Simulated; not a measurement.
Reactions of `C[SiH2]N`.

Computed with an electronic-structure code on PBE0-D4/def2-TZVP structures; ΔE is electronic, products minus reactants. CBS: MP2 limit from def2 TZ/QZ plus the TZ coupled-cluster correction, frozen cores. This one scheme is used for every species, atoms too. DFT in def2-TZVPP. Open shells (•) are unrestricted, without spin–orbit coupling. One conformer a species, not always the lowest.

```csv
reaction,CCSD(T)/CBS(def2) (kcal/mol)
`C[SiH2]N` + `[OH]`• → `C[SiH]N`• + H₂O,?
`C[SiH2]N` + `OCO` → `N[SiH2]OCO` + CH₄,?
`C[SiH2]N` + `N[SiH](O)F` → `N[SiH2]O[SiH](N)F` + CH₄,-32.0
`C[SiH2]N` + `O[SiH2]N[SiH2]Cl` → `CO[SiH2]N[SiH2]Cl` + `N[SiH3]`,23.9
`C[SiH2]N` → `[CH2]` (triplet) + `N[SiH3]`,114.9
`C[SiH2]N` + `CCF` → `CC(F)[SiH2]N` + CH₄,3.7
`C[SiH2]N` → CH₄ + `N[SiH]`,35.7
`C[SiH2]N` → NH₃ + `C[SiH]`,66.8
`C[SiH2]N` + `S[SiH2]Cl` → `C[SiH2]S[SiH2]Cl` + NH₃,-5.3
`C[SiH2]N` → H• + `C[SiH]N`•,?
```

Task: Fill in the missing values. (Best estimate.)

Result: Computed: `C[SiH2]N` + `[OH]`• → `C[SiH]N`• + H₂O: -29.4 kcal/mol; `C[SiH2]N` + `OCO` → `N[SiH2]OCO` + CH₄: -26.1 kcal/mol; `C[SiH2]N` → H• + `C[SiH]N`•: +97.2 kcal/mol.

Largest T1 diagnostic: 0.015, for `N[SiH]`.

Wall times of runs on species here: PBE0-D4/def2-TZVP vibrational analysis (13 runs), 0.8 s to 2.4 min each. They ran on 2 to 4 threads of AMD EPYC 7R13 or Arm Neoverse V2 (where recorded). Some shared hosts; development build.
